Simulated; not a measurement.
Reactions of AlH₉Si₃ (`[AlH2][SiH2][SiH2][SiH3]`).

Gas-phase electronic energies from the program, PBE0-D4/def2-TZVP geometries. CCSD(T)/CBS is the MP2 limit (def2-TZVPP, def2-QZVPP) plus CCSD(T) − MP2 in def2-TZVPP, frozen cores. This one scheme is used for every species. DFT in def2-TZVPP. Elements past krypton have def2 core potentials. For Ga, Ge, Te outer-core shells are correlated without core-valence functions, which leaves a few kJ/mol of doubt a bond. Scalar relativity is left out up to krypton. Each species was taken in one conformer, which may not be the lowest. Close contacts that the SMILES don't draw, and that count in the energies: H···Al 2.01 Å in `[AlH2][SiH2][SiH2][SiH3]`; Al···S 2.52 Å in `C[SiH](S)[SiH2][AlH2]`; Cl···Al 2.53 Å in `[AlH2][SiH2][SiH2]Cl`.

```tsv
reaction	B2PLYP (kJ/mol)	CCSD(T)/CBS(def2) (kJ/mol)
`[AlH2][SiH2][SiH2][SiH3]` + NH₃ → `N[SiH2][AlH2]` + disilane	-17	-2
`[AlH2][SiH2][SiH2][SiH3]` + `C[SiH](S)O[SiH3]` → `C[SiH](S)[SiH2][AlH2]` + `[SiH3]O[SiH2][SiH3]`	0	2
`[AlH2][SiH2][SiH2][SiH3]` + `O[SiH2]N[SiH3]` → `[SiH3]N[SiH2]O[SiH3]` + `[AlH2][SiH2][SiH3]`	-97	-87
`[AlH2][SiH2][SiH2][SiH3]` + H₂O → `O[SiH2][SiH3]` + `[AlH2][SiH3]`	-64	-44
`[AlH2][SiH2][SiH2][SiH3]` + `C1N[SiH2]1` → `[AlH2][CH]1N[SiH2]1` + trisilane	2	10
`[AlH2][SiH2][SiH2][SiH3]` + `[SiH3][SiH2][SiH2][GeH3]` → `[SiH3][SiH2][SiH2][GeH2][SiH2][SiH3]` + `[AlH2][SiH3]`	-6	-6
`[AlH2][SiH2][SiH2][SiH3]` + `[NH2][AlH][OH]` → `[NH2][AlH][O][SiH2][SiH3]` + `[AlH2][SiH3]`	-88	-74
`[AlH2][SiH2][SiH2][SiH3]` + `C#CC[TeH]` → `[SiH3][SiH2]C[TeH]` + `C#C[SiH2][AlH2]`	-35	-35
`[AlH2][SiH2][SiH2][SiH3]` + HCl → `[AlH2][SiH2][SiH2]Cl` + SiH₄	-104	-96
`[AlH2][SiH2][SiH2][SiH3]` + `[GaH3]` → `[AlH2][SiH2][SiH2][GaH2]` + SiH₄	-23	-16
```

Largest T1 diagnostic: 0.014, for `[AlH2][SiH2][SiH2][GaH2]`.

Wall-clock times of runs on species here (2 to 20 atoms): PBE0-D4/def2-TZVPP single point (28 runs), 0.2 to 6.5 s each on 2 to 8 threads, plus one NVIDIA H100 GPU for 2 of the runs; PBE0-D4/def2-TZVP vibrational analysis (22 runs), 0.8 s to 4.5 min each on 2 to 8 threads. They ran on various AMD EPYC, Arm Neoverse and Intel Xeon processors (where recorded). Some hosts and some GPUs were shared, so the times are rough. The program was a development build.
